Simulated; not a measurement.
Two structures of CH$_{8}$AlO$_{2}$Si, doublet, reached by relaxing down either side of one saddle point (PBE0-D4/def2-TZVP). Energies are electronic, without zero-point energy. Program: an electronic-structure code. Basis: def2-TZVPP and def2-QZVPP. Cores are frozen in the correlated methods; orbitals are unrestricted. Extrapolation: Hartree–Fock as exp(−7.88 √X), correlation as X^−2.97. First:

```xyz
13
angstrom
Al -1.0927 -0.0712 0.1749
O 0.3110 0.8036 -0.3700
Si 1.2999 1.2931 -1.5575
C -0.9054 -2.0250 0.2842
H 0.0805 1.1879 1.8525
O -0.6494 0.5827 2.0572
H 1.4668 2.7736 -1.5141
H 2.6481 0.6774 -1.4055
H 0.7725 0.9254 -2.9018
H -1.6778 -2.4796 0.9102
H 0.0734 -2.2856 0.7013
H -0.9785 -2.4793 -0.7084
H -1.3485 1.0971 2.4769
```

Second:

```
13
angstrom
Al -1.3918 -0.0425 0.6785
O -0.0166 1.2098 -0.1550
Si 1.1557 1.0278 -1.3465
C -0.6777 -1.7912 0.1004
H 0.2220 1.5601 0.7252
O -0.7471 0.6326 2.1676
H 1.7223 2.3632 -1.6474
H 2.2234 0.1142 -0.8797
H 0.4345 0.4704 -2.5080
H -1.2626 -2.6110 0.5271
H 0.3590 -1.9161 0.4335
H -0.7085 -1.9113 -0.9873
H -1.3127 0.8939 2.8915
```

Which bonds change from the first to the second?

CH₆AlOSi ([CH3][Al][O][SiH3]) + H₂O → CH₄AlO ([CH3][Al][OH]) + SiH₄O ([OH][SiH3]) (still joined by a long Al–O bond); bonds formed: O2–H5; dative contacts that become bonds: Al1–O6; bonds broken: H5–O6; bonds weakened to dative contacts: Al1–O2.

Give the saddle point's structure and its height above each. (To be estimated.)

By the calculation: 51.3 kJ/mol above the first and 24.2 kJ/mol above the second (CCSD(T) at an estimated basis limit (MP2 extrapolated from triple and quadruple zeta, plus CCSD(T) − MP2 in triple zeta)).
```tsv
atom	x (Å)	y (Å)	z (Å)
Al1	-1.3574	-0.0983	0.4960
O2	0.0303	1.0379	-0.1828
Si3	1.2032	1.2166	-1.3325
C4	-0.8477	-1.9687	0.1787
H5	0.0678	1.1521	0.9663
O6	-0.5177	0.6385	1.9875
H7	1.4853	2.6611	-1.5262
H8	2.4491	0.5264	-0.9112
H9	0.6979	0.6238	-2.5948
H10	-1.5324	-2.6664	0.6673
H11	0.1598	-2.1522	0.5665
H12	-0.8511	-2.2023	-0.8905
H13	-0.9874	1.2315	2.5758
```

T1 diagnostic: at most 0.013. ⟨S²⟩ of the unrestricted Hartree–Fock references: 0.75 (a pure state has 0.75).

Labels in which every atom is bracketed show which atoms are joined, not bond orders.

For scale, one of the runs: CCSD(T)/def2-TZVPP, 289 basis functions, launched by `dft run in.yaml --threads 4 --pin off --events-out ev --progress --plain --max-ram 46080MiB --backend cuda --devices 0, --max-vram 37GiB`. The run took 13 s on 4 CPU threads of an AMD EPYC 7R13 and a share of one NVIDIA H100 (shared host), with 0.88 GiB of host memory at its peak.
